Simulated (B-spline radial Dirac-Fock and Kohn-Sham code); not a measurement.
Ionisation of each subshell: Th⁵⁹⁺

System: thorium as Th⁵⁹⁺ in the configuration [Ar] 3d10 4s2 4p1; nuclear rms radius 5.7848 fm (A = 232).

The run's input, task.json:

```json
{"items": [{
  "Z": 90,
  "q": 59,
  "cfg": [[1, 0, 2], [2, 0, 2], [2, 1, 6], [3, 0, 2], [3, 1, 6], [3, 2, 10], [4, 0, 2], [4, 1, 1]],
  "A": 232,
  "rrms": 5.7848,
  "do": ["binding"]
}]}
```

Run with: `python xray_run.py task.json out`

The computed values come from a radial finite-basis atomic code: Dirac-Fock (average of configuration) total-energy differences with a finite nucleus, the Breit interaction including its frequency dependence, and self-energy and vacuum-polarisation corrections. Correlation energy is missing from these numbers. Energies are counted from the vacuum level.

All terms are in eV, carry their sign (relaxation lowers the binding energy) and add up to the binding energy; ⟨r⟩ is the mean radius of the orbital in the initial state.

| subshell | −ε (Koopmans) | relaxation | Breit | self-energy | vacuum polarisation | binding energy | ⟨r⟩ (bohr) |
| --- | --- | --- | --- | --- | --- | --- | --- |
| K | 113982.4 | -59.51 | -444.02 | -312.54 | 75.56 | ? | 0.014 |
| L1 | 24120.1 | -21.86 | -55.66 | -50.57 | 11.72 | 24003.8 | 0.058 |
| L2 | 23354.1 | -26.81 | -91.15 | -3.97 | 1.25 | 23233.5 | 0.047 |
| L3 | 19901.5 | -21.91 | -50.03 | -4.66 | -0.35 | 19824.6 | 0.057 |
| M1 | 8546.6 | -3.95 | -12.45 | -12.37 | 2.83 | 8520.7 | 0.149 |
| M2 | 8207.1 | -4.85 | -20.14 | -1.33 | 0.34 | 8181.1 | 0.140 |
| M3 | 7372.8 | -3.70 | -10.78 | -1.34 | -0.11 | 7356.9 | 0.157 |
| M4 | 6858.2 | -5.31 | -9.49 | 0.72 | -0.13 | 6844.0 | 0.135 |
| M5 | 6686.0 | -4.78 | -6.57 | 0.29 | -0.12 | 6674.9 | 0.140 |
| N1 | 4166.8 | -0.40 | -4.30 | -4.20 | 0.96 | 4158.9 | 0.296 |
| N2,3 | 3843.1 | -0.37 | -4.62 | -0.47 | 0.01 | 3837.7 | 0.314 |

**Question.** Which binding energy belongs in the row of K?

**Answer.** 113241.9 eV, the sum of the terms in that row (to rounding).

For the deepest level, K (1s), the Breit terms make up -0.392 % of the binding energy, QED -0.209 % and orbital relaxation -0.053 %.

Spin-orbit splittings: 2p 3408.9 eV, 3p 824.2 eV, 3d 169.2 eV.

Going to the tabulated ground configuration of the next ion removes an electron from N2,3 (4p), computed at 3837.7 eV. NIST lists 4025 ± 7 eV as the ionisation energy of this species (theoretical), +187.35 eV from the computed value. Where a p, d or f shell is open in either ion the computed value averages over both j values and all terms, while the table refers to the lowest levels; that difference holds spin-orbit splitting (largest in heavy or highly charged ions), term energies where several electrons share open shells, and correlation, and it can reach 10 % or more.
